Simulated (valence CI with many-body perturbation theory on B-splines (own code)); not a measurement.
**Mt44+ in brief**

Level of theory: valence CI with perturbative core correlation (CI+MBPT): five valence electrons over a frozen Dirac-Fock core [Kr] 4d10 4f14, a basis of 11 s, 11 p, 10 d, 8 f, 5 g, 2 h functions for each j, with the one-electron correlation potential Σ1 (screened to all orders), the two-electron term Σ2, the three-electron term Σ3, Breit, model QED; selected single and double excitations, second order for the rest, scaled by the run's own slope (own B-spline code, finite nucleus).

The last digits are not significant, and no measured levels were compared; by estimate large intervals hold to a few tenths of a per cent, small ones and those within an open d or f shell to about a per cent. The list stops below the first excitations out of the core. The start configuration was taken from a lighter ion of the sequence.

Levels are named by their leading jj configuration (3d3/2^4 stands for four electrons in 3d with j = 3/2), which in mixed levels can hold well under half, so a name can repeat and another be missing.

Rates and lifetimes use the calculated energies. Strong lines usually hold to 10 to 20 %, long lifetimes can be off by a factor of two.

(1) What is the ground level?

(2) Where does the other parity begin?

(3) What is the ionisation energy?

(4) How well does LS coupling describe the low levels?

(5) Among levels below 2784000 cm⁻¹, which E1 lines absorb most strongly from the ground level?

(6) Name the longest-lived excited levels whose lifetime is computed, and their main decay.

## Answers

(1) (5s^2 5p1/2^2 5p3/2) J=3/2, composition 49 % 5s²5p³ ²P° + 27 % 5s²5p³ ²D° + 24 % 5s²5p³ ⁴S°, g = 1.340.

(2) At (5s^2 5p1/2^2 5d3/2) J=3/2, 1288200 cm⁻¹.

(3) 1776.5 eV.

(4) Among the lowest 9 levels the leading LS term, summed over configurations, holds 63 % on average. For single configurations the figures are 62 % in LS and 98 % in jj coupling. Terms mix most in the J = 5/2 level at 1641300 cm⁻¹, where the leading one holds 35 %.

(5) to (5s 5p1/2^2 5p3/2^2) J=3/2 at 3.687 nm, f = 0.613; to (5s^2 5p1/2^2 5d5/2) J=5/2 at 6.093 nm, f = 0.583; to (5s 5p1/2^2 5p3/2^2) J=5/2 at 3.840 nm, f = 0.199.

(6) (5s^2 5p1/2 5p3/2^2) J=5/2 at 1784000 cm⁻¹ lives 20.1 ns, mostly by E2 to (5s^2 5p1/2^2 5p3/2) J=3/2; (5s^2 5p1/2 5p3/2^2) J=1/2 at 1831200 cm⁻¹ lives 13.6 ns, mostly by M1 to (5s^2 5p1/2^2 5p3/2) J=3/2; (5s^2 5p1/2 5p3/2^2) J=3/2 at 1750000 cm⁻¹ lives 10.6 ns, mostly by M1 to (5s^2 5p1/2^2 5p3/2) J=3/2.

Timing: the calculation behind this took 80 s of wall time on one thread of Intel Xeon 6975P-C (Granite Rapids). The host was shared with other jobs.
